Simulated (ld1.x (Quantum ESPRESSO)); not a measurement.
Pseudopotential generation for V (Z = 23): ultrasoft, LDA (PZ), scalar-relativistic.

| Quantity | Value |
| --- | --- |
| Element | V |
| Generator | ld1.x (Quantum ESPRESSO) 7.5 |
| Type | ultrasoft |
| Functional | LDA (PZ) |
| Relativity | scalar-relativistic |
| Frozen core | [Ne] |
| Valence charge | 13 |
| Reference configuration | 3s2 3p6 3d3 4s1.5 4p0.5 |
| Partial waves | 3s (bound): rcut 1.45, rcutus 1.70 bohr; 4s (bound): rcut 1.45, rcutus 1.70 bohr; 3p (bound): rcut 1.60, rcutus 1.85 bohr; 4p (bound): rcut 1.60, rcutus 1.85 bohr; 3d (bound): rcut 1.50, rcutus 1.60 bohr; 3d channel at 1.75 Ry: rcut 1.50, rcutus 1.60 bohr |
| Local potential | all-electron potential smoothed inside 1.60 bohr (lloc = -1) |
| Core correction | a·sin(br)/r model core inside 1.60 bohr |
| Augmentation charge | built from norm-conserving waves at rcut, not smoothed further |

All-electron outer shells of the reference configuration (LDA (PZ), scalar-relativistic, ld1.x):

```tsv
shell	level (eV)	outermost node (bohr)	outermost maximum (bohr)
2s	-601.79	0.09	0.26
2p	-503.54	–	0.21
3s	-70.56	0.38	0.82
3p	-44.69	0.35	0.84
3d	-6.07	–	0.88
4s	-5.30	1.17	2.69
4p	-1.89	1.30	3.59
```

Task: Does this generation succeed?

Result: No. ld1.x (Quantum ESPRESSO) 7.5 stopped with "chargeps: negative rho": the pseudo-density turned negative during the self-consistent test, most likely because a state had been found with a wrong node count and its wave set to zero before. Before that it printed "Warning: n=2, l=0 expected 1 nodes, found 2".

The calculation behind this lasted 0.75 s of wall time on one thread (processor not recorded).
